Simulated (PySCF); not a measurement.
Order these species by their calculated properties.

Each SMILES stands for a single optimised conformer of the isolated species, non-relativistic unless stated; the electronic structure was computed with PySCF and density fitting.

The conformers computed, where there is a choice (atom-mapped SMILES and torsion angles):
- `[N:1]#[C:2][CH2:3][C@@H:4]1[O:5][C@H:6]1[O:7][CH:8]([F:9])[F:10]`: C2–C3–C4–O5 49°, O5–C6–O7–C8 19°, C6–O7–C8–F9 -158°
- `[CH3:1][O:2][CH2:3][c:4]1[n:5][o:6][cH:7][c:8]1[O:9][SiH3:10]`: C1–O2–C3–C4 74°, O2–C3–C4–N5 -69°, C7–C8–O9–Si10 3°
- `[CH2:1]=[C:2]1[SiH2:3][C@H:4]1[O:5][Si:6]([CH3:7])([CH3:8])[CH3:9]`: Si3–C4–O5–Si6 174°, C4–O5–Si6–C7 169°
- `[CH3:1][O:2][Si@@:3]([NH2:4])([OH:5])[c:6]1[cH:7][cH:8][cH:9][o:10]1`: C1–O2–Si3–N4 -175°, O2–Si3–C6–C7 138°, H–N4–Si3–O2 65°, H–N4–Si3–O2 -68°, H–O5–Si3–O2 -174°
- `[CH3:1][N:2]([CH3:3])[C:4](=[O:5])[Si@:6]([CH3:7])([SiH3:8])[C:9]#[N:10]`: C1–N2–C4–O5 180°, N2–C4–Si6–C7 -66°
- `[OH:1][CH2:2][CH2:3][c:4]1[n:5][o:6][cH:7][c:8]1[O:9][SiH3:10]`: O1–C2–C3–C4 68°, C2–C3–C4–N5 -46°, C7–C8–O9–Si10 5°, H–O1–C2–C3 -52°
- `[H]/[N:7]=[CH:6]/[C:5]([NH:4][C:2]([CH3:1])=[O:3])=[CH:8]/[SiH2:9][SiH3:10]`: C1–C2–N4–C5 175°, C2–N4–C5–C6 29°, N4–C5–C6–N7 -164°, C5–C8–Si9–Si10 63°
- `[CH2:1]=[CH:2][C:3]([CH:4]=[O:5])([CH2:6][SiH3:7])[CH2:8][SiH3:9]`: C1–C2–C3–C4 105°, C2–C3–C4–O5 96°, C2–C3–C6–Si7 63°, C2–C3–C8–Si9 179°
- `[CH3:1][O:2][CH2:3][O:4][CH2:5][C:6]#[N:7]`: C1–O2–C3–O4 -70°, O2–C3–O4–C5 -66°, C3–O4–C5–C6 -73°

The conformers of `CN[Si@@H]1N[Si@@H](S)CCS1` aren't listed.

Question: Rank by HOMO energy, lowest first (PBE0/pcSseg-1 at GFN2-xTB geometries).
A. `C=C1[SiH2][C@H]1O[Si](C)(C)C`
B. `CN(C)C(=O)[Si@](C)([SiH3])C#N`
C. `COCC1=NOC=C1O[SiH3]`
D. `N#CC[C@@H]1O[C@H]1OC(F)F`
E. `CO[Si@@](c1occc1)(N)O`

Answer: D (-8.81 eV), B (-7.27 eV), C (-7.16 eV), A (-6.80 eV), E (-6.62 eV).

Question: Give the two extremes of that set in hartree.

Answer: `N#CC[C@@H]1O[C@H]1OC(F)F`: -0.324 Eh; `CO[Si@@](N)(O)c1ccco1`: -0.243 Eh.

Question: Rank by HOMO–LUMO gap, lowest first (PBE0/pcSseg-1 at GFN2-xTB geometries).
A. `CN(C)C(=O)[Si@](C)([SiH3])C#N`
B. `N#CC[C@@H]1O[C@H]1OC(F)F`
C. `OCCc1nocc1O[SiH3]`
D. `C=C1[SiH2][C@H]1O[Si](C)(C)C`
E. `[H]/N=C/C(=C/[SiH2][SiH3])NC(C)=O`
F. `CN[Si@@H]1N[Si@@H](S)CCS1`

Answer: E (5.17 eV), D (6.06 eV), A (6.29 eV), C (6.69 eV), F (7.23 eV), B (9.08 eV).

Question: Rank by dipole moment, lowest first (PBE0/pcSseg-1 at GFN2-xTB geometries).
A. `COCc1nocc1O[SiH3]`
B. `C=CC(C=O)(C[SiH3])C[SiH3]`
C. `CN(C)C(=O)[Si@](C)([SiH3])C#N`
D. `N#CC[C@@H]1O[C@H]1OC(F)F`
E. `C=C1[SiH2][C@H]1O[Si](C)(C)C`
F. `OCCC1=NOC=C1O[SiH3]`
G. `CO[Si@@](N)(O)c1ccco1`

Answer: E (0.68 D), G (1.06 D), B (2.45 D), A (2.92 D), D (3.32 D), C (3.64 D), F (5.26 D).

Question: By how much do the two ends of that ranking differ?

Answer: By 4.58 D, between `OCCc1nocc1O[SiH3]` and `C=C1[SiH2][C@H]1O[Si](C)(C)C`.

Question: Rank by smallest rotational constant, lowest first (GFN2-xTB).
A. `CO[Si@@](N)(O)C1=CC=CO1`
B. `OCCC1=NOC=C1O[SiH3]`
C. `C=CC(C=O)(C[SiH3])C[SiH3]`
D. `CN(C)C(=O)[Si@](C)([SiH3])C#N`
E. `COCOCC#N`

Answer: B (0.512 GHz), D (0.573 GHz), A (0.697 GHz), C (0.757 GHz), E (1.297 GHz).

Cost: 10 timed runs behind this (inputs of 14 to 23 atoms) needed 46 s to 2.1 min of wall time each (median 1.7 min), on one thread of various Arm Neoverse and Intel Xeon processors. The hosts were shared with other jobs, which can slow a run.
